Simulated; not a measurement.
Results of a calculation; reference values are marked as such.
Ba I, configuration [Xe] 6s2.

Code: a radial shooting solver on a logarithmic mesh with Libxc functionals. Model: scalar-relativistic Kohn-Sham, BP86, spin-unpolarised, spherical densities, finite nucleus; Fermi nuclear charge, rms radius 4.8378 fm.

Energy parts (eV):
| part | energy |
|---|---|
| total | -221406.91 |
| kinetic | 233711.74 |
| electron-nucleus | -535675.76 |
| Hartree | 85966.43 |
| exchange-correlation | -5409.32 |

Orbitals (lengths in bohr, moments of r in powers of bohr; <r^-3> diverges for s and p1/2; r(max) is where P^2 peaks):
orbital  occ.  eigenvalue (eV)   r(max)  <r^-3>   <1/r>
1s          2        -37262.82  0.01642       -   60.70
2s          2        -5889.839  0.09287       -   13.96
2p          6        -5281.902  0.07462    7028   13.28
3s          2        -1243.362   0.2663       -   5.043
3p          6        -1048.423   0.2606    1382   4.784
3d         10        -765.1444   0.2151   189.9   4.535
4s          2        -243.9456   0.6249       -   2.084
4p          6        -181.0631   0.6535   288.9   1.919
4d         10         -89.7536   0.6952   31.90   1.654
5s          2         -33.7622    1.470       -  0.8049
5p          6         -18.8083    1.671   38.88  0.6783
6s          2          -3.3530    4.102       -  0.2636
5d          0          -2.1337    2.497   1.513  0.3751
6p          0          -1.3136    5.392   2.688  0.1961

The highest occupied level is 6s at -3.353 eV. The electron density at the nucleus is 3.345e+05 e/bohr^3 (large components only). Summed over all electrons, <r^2> = 95.85 bohr^2, which gives a Langevin (diamagnetic) susceptibility term of -75.9 x 10^-6 cm^3/mol. The density falls to 0.001 e/bohr^3 at r = 5.50 bohr.

Timing: the run behind this took 0.14 s (wall time) on one thread (processor not recorded).
